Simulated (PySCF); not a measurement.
Ligand exchange on a metal centre used in film growth or etching (Zr OCH3-H). Gas-phase values, no solvent. One relaxed conformer stands for each flexible species; it need not be the lowest.

Calculation: PySCF 2.14.0 with TPSSh-D3(BJ)/def2-TZVP // BP86-D3(BJ)/def2-SVP. 

| species | LUMO (eV) | coordination number | charge on the central atom (Mulliken) (e) | HOMO (eV) |
|---|---|---|---|---|
| 0 of 4 OCH3 replaced by H | -0.07 | 4 | 1.77 | -6.70 |
| 1 of 4 OCH3 replaced by H ([Zr(OCH3)3(H)]) | -0.53 | … | 1.45 | -6.76 |
| 2 of 4 OCH3 replaced by H ([Zr(OCH3)2(H)2]) | -1.56 | 4 | … | -6.84 |
| 4 of 4 OCH3 replaced by H ([Zr(H)4]) | -2.90 | … | … | -7.96 |

Task: Some entries are withheld; supply them.

Result: 
- 1 of 4 OCH3 replaced by H ([Zr(OCH3)3(H)]), coordination number: 4
- 2 of 4 OCH3 replaced by H ([Zr(OCH3)2(H)2]), charge on the central atom (Mulliken) (e): 1.19
- 4 of 4 OCH3 replaced by H ([Zr(H)4]), coordination number: 4
- 4 of 4 OCH3 replaced by H ([Zr(H)4]), charge on the central atom (Mulliken) (e): 0.81
